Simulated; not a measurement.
Species: Ra12+. Configuration: [Xe] 4f14 5d8 (the NIST ground configuration). Calculated with a radial shooting solver on a logarithmic mesh with Libxc functionals: scalar-relativistic Kohn-Sham, r2SCAN, spin-polarised, spherical densities, finite nucleus; open shells are filled with parallel spins first (spin-orbit coupling, left out, can overturn this in heavy ions); meta-GGA in the generalised Kohn-Sham scheme; Fermi nuclear charge, rms radius 5.7211 fm.

Unscreened Slater integrals over Kohn-Sham orbitals (cm^-1). They are taken over the spin-up orbitals.

\begin{tabular}{lr}
integral & value \\ \hline
F0(5d,5d) & 211910 \\
F2(5d,5d) & 113660 \\
F4(5d,5d) & 77867 \\
F0(5d,5p) & 225800 \\
F2(5d,5p) & 119330 \\
G1(5d,5p) & 148720 \\
G3(5d,5p) & 94258 \\
F0(5d,5s) & 234740 \\
G2(5d,5s) & 105440 \\
F0(5p,5p) & 243910 \\
F2(5p,5p) & 132490 \\
F0(5p,5s) & 256160 \\
G1(5p,5s) & 171720 \\
F0(5s,5s) & 271390 \\
\end{tabular}

Derived for the open shells (J is the average intra-shell exchange parameter used in DFT+U). 5d: Racah B = F2/49 - 5 F4/441 = 1437 cm^-1, C = 35 F4/441 = 6180 cm^-1, C/B = 4.30, F4/F2 = 0.685, J = (F2 + F4)/14 = 13680 cm^-1.

Run time: the run behind this needed 0.22 s on one thread (processor not recorded).
